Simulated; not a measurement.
`NCSS` and `CBSCN` differ in one atom or group.

PBE0-D4/def2-TZVP geometries, multiplicity 1. Each molecule was computed in one conformer, which needn't be the lowest.

| property | `NCSS` |
| --- | --- |
| HOMO energy (PBE0/def2-TZVPP) / eV | -6.81 |
| size of the dipole moment (B3LYP/def2-TZVPP) / D | 0.78 |
| LUMO energy (ωB97M-V/def2-TZVPP) / eV | 1.54 |
| LUMO energy (PBE/def2-TZVPP) / eV | -1.52 |
| HOMO–LUMO gap (ωB97M-V/def2-TZVPP) / eV | 10.55 |
| HOMO energy (ωB97M-V/def2-TZVPP) / eV | -9.02 |

(1) Give the same properties after the change, and the shifts. (An estimate is asked.)

## Answers

(1) The calculation gave: 
```csv
property,`CBSCN`,shift
HOMO energy (PBE0/def2-TZVPP) / eV,-7.04,-0.23
size of the dipole moment (B3LYP/def2-TZVPP) / D,0.61,-0.17
LUMO energy (ωB97M-V/def2-TZVPP) / eV,1.21,-0.33
LUMO energy (PBE/def2-TZVPP) / eV,-1.63,-0.11
HOMO–LUMO gap (ωB97M-V/def2-TZVPP) / eV,10.49,-0.06
HOMO energy (ωB97M-V/def2-TZVPP) / eV,-9.27,-0.25
```

With PBE0 the HOMO falls by 0.23 eV and the LUMO falls by 0.18 eV, so the gap widens by about 0.05 eV. PBE moves the HOMO by -0.20 eV and ωB97M-V by -0.25 eV. Dipoles are sizes alone; their direction can turn.

B3LYP here is the variant with VWN-RPA as its local correlation; programs differ in this.

Positive LUMOs are unbound, so they and the gaps depend on the basis.

Wall-clock times of runs on species here (9 to 13 atoms): PBE0-D4/def2-TZVPP single point (2 runs), 2.5 to 3.4 s each on 2 to 4 threads; B97M-V/def2-TZVPP single point, 11 s on 2 threads; PBE0-D4/def2-TZVP relaxation (2 runs), 33 to 41 s each on 2 to 4 threads; PBE0-D4/def2-TZVP vibrational analysis, 2 min on 2 threads. The processor was Arm Neoverse V2. The hosts were shared, and the program was a development build.
